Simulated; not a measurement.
Ra, configuration [Rn] 6d2 (not the ground configuration). Calculated with a radial shooting solver on a logarithmic mesh with Libxc functionals: scalar-relativistic Kohn-Sham, PBEsol, spin-polarised, spherical densities, finite nucleus; open shells are filled with parallel spins first (spin-orbit coupling, left out, can overturn this in heavy ions); Fermi nuclear charge, rms radius 5.7211 fm.

Radial electron density D(r) = 4 pi r^2 rho(r):

```
   r/bohr * D(r) (the largest magnitude, 170, reaches the edge; | marks zero)
 0.002458 |                *
 0.002908 |                    *
 0.003413 |                       *
 0.004005 |                           *
 0.004738 |                               *
  0.00556 |                                  *
 0.006524 |                                     *
 0.007718 |                                       *
 0.009057 |                                       *
  0.01071 |                                       *
  0.01257 |                                      *
  0.01475 |                                    *
  0.01745 |                                   *
  0.02048 |                                   *
  0.02404 |                                     *
  0.02843 |                                          *
  0.03337 |                                                *
  0.03916 |                                                     *
  0.04632 |                                                      *
  0.05436 |                                                   *
   0.0643 |                                              *
  0.07546 |                                           *
  0.08855 |                                           *
   0.1047 |                                                *
   0.1229 |                                                   *
   0.1442 |                                                 *
   0.1706 |                                        *
   0.2002 |                                *
   0.2369 |                              *
    0.278 |                                  *
   0.3262 |                                    *
   0.3859 |                              *
   0.4528 |                     *
   0.5314 |              *
   0.6286 |           *
   0.7377 |          *
   0.8657 |        *
    1.024 |     *
    1.202 |   *
    1.422 |  *
    1.668 | *
    1.958 | *
    2.316 |*
    2.718 |*
    3.189 *
    3.773 *
    4.427 *
    5.195 *
    6.146 *
    7.212 *
    8.532 *
    10.01 *
    11.75 *
     13.9 *
    16.31 *
```

D(r) has 4 maxima, at r = 0.00935, 0.0452, 0.126, 0.313 bohr, and minima at 0.0185, 0.0798, 0.224 bohr, inside which lie 1.85, 10.90, 30.09 electrons.

The calculation behind this took 0.28 s of wall time on one thread (processor not recorded).
